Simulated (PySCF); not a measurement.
Ga(H)2(Cl)(MeCN) (C2H5ClGaN), SMILES CC#N.[Cl][GaH2] (of its parts, which are bonded in the computed structure), neutral, multiplicity 1.

Geometry: PBE-D3(BJ)/def2-SVP. The structure was generated by enumeration; whether it is a known compound was not checked.

Two levels are set side by side: TDDFT-PBE/def2-SVPD (PySCF) and TDDFT-CAM-B3LYP/def2-SVPD (PySCF). Vertical, same geometry. The lowest singlet is HOMO→LUMO 100 % with PBE and HOMO→LUMO 92 % with the other functional; states are paired by order. Differences are taken from unrounded values.

```json
[
 {"quantity": "lowest singlet excitation (eV)", "TDDFT-CAM-B3LYP": "6.12"},
 {"quantity": "lowest triplet excitation (TDA) (eV)", "TDDFT-CAM-B3LYP": "5.94"},
 {"quantity": "first bright state (f over 0.05) (eV)", "TDDFT-CAM-B3LYP": "7.51"},
 {"quantity": "its oscillator strength", "TDDFT-CAM-B3LYP": "0.05"}
]
```

### Question
What does TDDFT-PBE give, and how far is it from TDDFT-CAM-B3LYP? (An estimate is asked for; the answer gives what the named calculation found.)

### Answer

| quantity | TDDFT-PBE | TDDFT-PBE minus TDDFT-CAM-B3LYP |
|---|---|---|
| lowest singlet excitation (eV) | 4.02 | -2.10 |
| lowest triplet excitation (TDA) (eV) | 3.98 | -1.97 |
| first bright state (f over 0.05) (eV) | 5.47 | -2.03 |
| its oscillator strength | 0.07 | 0.02 |

Functionals without exact exchange tend to place singlet excitations lower, as here. Differences between two approximate levels are no errors against the true value.

Rough cost on one machine, each run with all the roots and properties that it gave: TDDFT-CAM-B3LYP against TDDFT-PBE about 10 times.
